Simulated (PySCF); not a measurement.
Two species compared at the same levels of theory.

First species: C₃H₈Si₂.
Numbering: `[CH:1]#[C:2][SiH2:3][CH2:4][SiH3:5]` (hydrogens: H6 on C1; H7, H8 on Si3; H9, H10 on C4; H11, H12, H13 on Si5)

Second species: C6H9F.
InChI=1S/C6H9F/c7-6-4-2-1-3-5-6/h1-2,6H,3-5H2/t6-/m0/s1

Levels: CAM-B3LYP/def2-SVPD for HOMO energy, LUMO energy, HOMO–LUMO gap and static isotropic polarisability; TDDFT CAM-B3LYP/def2-SVPD for lowest singlet excitation; TDA CAM-B3LYP/def2-SVPD for lowest triplet excitation (Tamm–Dancoff). Geometries: GFN2-xTB. Each structure is a single optimised conformer of the isolated species, non-relativistic unless stated. Electronic properties by PySCF.

The conformers computed, where there is a choice (atom-mapped SMILES and torsion angles):
- `[CH:1]#[C:2][SiH2:3][CH2:4][SiH3:5]`: C2–Si3–C4–Si5 -65°

The conformers of `F[C@H]1CC=CCC1` aren't listed.

Values for the first species:

| Property | Result |
| --- | --- |
| HOMO energy | -9.50 eV |
| LUMO energy | 0.80 eV |
| HOMO–LUMO gap | 10.30 eV |
| Lowest singlet excitation | 6.14 eV |
| Lowest triplet excitation (Tamm–Dancoff) | 5.08 eV |
| Static isotropic polarisability | 86.6 au |

(1) Estimate the same properties for the second species, and the change in each.

Answers

(1) 
```csv
property,first,second,second less first
HOMO energy,-9.50 eV,-8.46 eV,+1.04 eV
LUMO energy,0.80 eV,1.27 eV,+0.47 eV
HOMO–LUMO gap,10.30 eV,9.73 eV,-0.57 eV
lowest singlet excitation,6.14 eV,6.80 eV,+0.66 eV
lowest triplet excitation (Tamm–Dancoff),5.08 eV,4.46 eV,-0.62 eV
static isotropic polarisability,86.6 au,67.7 au,-18.9 au
```

On the first: The vertical singlet–triplet gap S1 − T1 is 1.06 eV (TDDFT singlet less Tamm–Dancoff triplet; S1: HOMO→LUMO+1, weight 0.32, beside HOMO−1→LUMO, weight 0.29; T1: HOMO−1→LUMO+1, weight 0.35, beside HOMO→LUMO, weight 0.20). No computed singlet falls in the visible range (750 to 380 nm, 1.65 to 3.26 eV); S1 lies 2.88 eV above its blue end.

On the second: No computed singlet falls in the visible range (750 to 380 nm, 1.65 to 3.26 eV); S1 lies 3.54 eV above its blue end. The polarisability is 10.04 Å³ as a volume (1 au = 0.148185 Å³), or 1.25 au for each of the 54 electrons.

Of two timed runs behind this (TDDFT CAM-B3LYP/def2-SVPD; inputs of 13 to 16 atoms), the shorter took 29 s of wall time and the longer 79 s, on one thread of Arm Neoverse N1 or Intel Xeon Platinum 8488C. The hosts were shared with other jobs, which can slow a run.
